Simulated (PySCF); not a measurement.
These compounds are isomers of formula C₈H₁₂.

A. `InChI=1S/C8H12/c1-4-6-7-8(3)5-2/h4-5H,1-3,6-7H2`
B. `C(=C1CC1)C1CCC1`
C. SMILES C(C(=C)[C@H]1[C@@H]2C[C@H]12)C
D. SMILES CC1=C[C@@H]2CC[C@H]1C2

Spectrum 1. 1H NMR (300 MHz, computed): δ 5.24 (m, 1H), 5.14 (m, 1H), 2.15 (q, 2H), 1.80 (m, 2H), 1.27 (m, 1H), 1.15 (t, 3H), 1.13 (m, 1H), 0.23 (m, 1H). 13C{1H} NMR (computed): δ 159.0 (C), 119.4 (CH2), 47.8 (CH), 37.3 (CH2), 26.4 (CH2), 15.8 (CH3), 4.1 (CH).

Spectrum 2. 1H NMR (300 MHz, computed): δ 6.63 (m, 1H), 6.19 (m, 1H), 5.53 (m, 1H), 5.49 (m, 1H), 5.41 (m, 1H), 5.40 (m, 1H), 5.28 (m, 1H), 5.25 (m, 1H), 2.32 (m, 2H), 2.29 (m, 2H). 13C{1H} NMR (computed): δ 155.7 (C), 148.5 (CH), 146.0 (CH), 124.7 (CH2), 120.5 (CH2), 120.3 (CH2), 42.5 (CH2), 38.4 (CH2).

Spectrum 3. 1H NMR (300 MHz, computed): δ 6.24 (d, 1H), 3.17 (m, 1H), 2.26 (m, 2H), 2.00 (m, 1H), 1.94 (m, 2H), 1.84 (m, 1H), 1.04 (m, 2H), 0.99 (m, 2H). 13C{1H} NMR (computed): δ 133.9 (CH), 126.0 (C), 39.5 (CH), 28.9 (CH2), 17.5 (CH2), 4.9 (CH2), 4.1 (CH2).

Spectrum 4. 1H NMR (300 MHz, computed): δ 5.95 (d, 1H), 2.64 (m, 1H), 2.42 (m, 1H), 1.91 (s, 3H), 1.78 (m, 1H), 1.68 (m, 1H), 1.43 (m, 1H), 1.14 (m, 1H), 1.03 (m, 1H), 1.01 (m, 1H). 13C{1H} NMR (computed): δ 155.1 (C), 136.9 (CH), 52.3 (CH2), 49.6 (CH), 45.7 (CH), 29.9 (CH2), 26.8 (CH2), 18.1 (CH3).

One computed conformer, equivalent nuclei averaged, no relativistic terms, no solvent model. σ from GIAO-PBE0/pcSseg-1; GFN2-xTB geometry; PySCF 2.14.

Chemical shifts δ = σref − σ; 1H (31.72 ppm) and 13C (186.93 ppm) vs TMS, all at this level. Where no couplings were computed, multiplicities follow the n + 1 count of equivalent neighbours, and m marks all less simple cases (inequivalent or close neighbours, rings, F or P nearby). Shifts are as computed. Against solution values, carbons near 30 ppm lie about +3 ppm off and those near 130 ppm about +5 ppm. Of 1211 compounds with measured shifts, 218 miss one by over three times the rms of a fit or turn the order of signals round; such compounds aren't used in these exercises.

Match each spectrum to its structure.

Answers

1–C, 2–A, 3–B, 4–D.

- Spectrum 1 (C): 7 13C signals; δC 159.0 is a fully substituted alkene carbon; δC 119.4 is a terminal =CH2 carbon.
- Spectrum 2 (A): 8 13C signals; δC 155.7 is a fully substituted alkene carbon; δC 148.5 is an alkene CH.
- Spectrum 3 (B): 7 13C signals; δC 133.9 is an alkene CH; δC 126.0 is a fully substituted alkene carbon.
- Spectrum 4 (D): 8 13C signals; δC 155.1 is a fully substituted alkene carbon; δC 136.9 is an alkene CH.

Run times: 4 timed runs behind this (PBE0/pcSseg-1 NMR shielding; inputs of 20 atoms) needed 27 to 53 s of wall time each, on one thread of Arm Neoverse V1 or Arm Neoverse V2 (where recorded). Some hosts were shared with other jobs, which can slow a run.
